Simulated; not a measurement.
Results of a calculation; reference values are marked as such.
Kr21+, 15 electrons, occupied as [Ne] 3s2 3p3. Level of theory: scalar-relativistic Kohn-Sham, PBE, spin-polarised, spherical densities, point nucleus; open shells are filled with parallel spins first (a radial shooting solver on a logarithmic mesh with Libxc functionals).

Normalised radial functions P(r) = r R(r), r in bohr:

| r | 2p up | 3s down |
|---|---|---|
| 0.004207 | 0.0251 | 0.2534 |
| 0.005263 | 0.0377 | 0.3020 |
| 0.006584 | 0.0566 | 0.3559 |
| 0.008171 | 0.0834 | 0.4115 |
| 0.01022 | 0.1240 | 0.4697 |
| 0.01279 | 0.1831 | 0.5234 |
| 0.01587 | 0.2641 | 0.5632 |
| 0.01986 | 0.3813 | 0.5810 |
| 0.02465 | 0.5352 | 0.5620 |
| 0.03083 | 0.7456 | 0.4883 |
| 0.03858 | 1.0128 | 0.3438 |
| 0.04788 | 1.3210 | 0.1288 |
| 0.0599 | 1.6750 | -0.1661 |
| 0.07494 | 2.0254 | -0.5011 |
| 0.093 | 2.3016 | -0.7972 |
| 0.1164 | 2.4494 | -0.9758 |
| 0.1456 | 2.3876 | -0.9103 |
| 0.1807 | 2.1043 | -0.5445 |
| 0.226 | 1.6227 | 0.1205 |
| 0.2828 | 1.0656 | 0.9012 |
| 0.3509 | 0.5902 | 1.4947 |
| 0.4391 | 0.2517 | 1.6954 |
| 0.5493 | 0.0792 | 1.4216 |
| 0.6817 | 0.0181 | 0.9061 |
| 0.8529 | 0.0025 | 0.4113 |
| 1.067 | 0.0002 | 0.1262 |
| 1.324 | 0.0000 | 0.0258 |

2p up: eigenvalue -2531.1 eV, 0 radial nodes, <r> = 0.158 bohr, 90 % of the charge inside 0.257 bohr. 3s down: eigenvalue -972.79 eV, 2 radial nodes at r = 0.0531, 0.218 bohr, <r> = 0.460 bohr, 90 % of the charge inside 0.668 bohr.

Run time: the calculation behind this needed 0.12 s of wall time on one thread (processor not recorded).
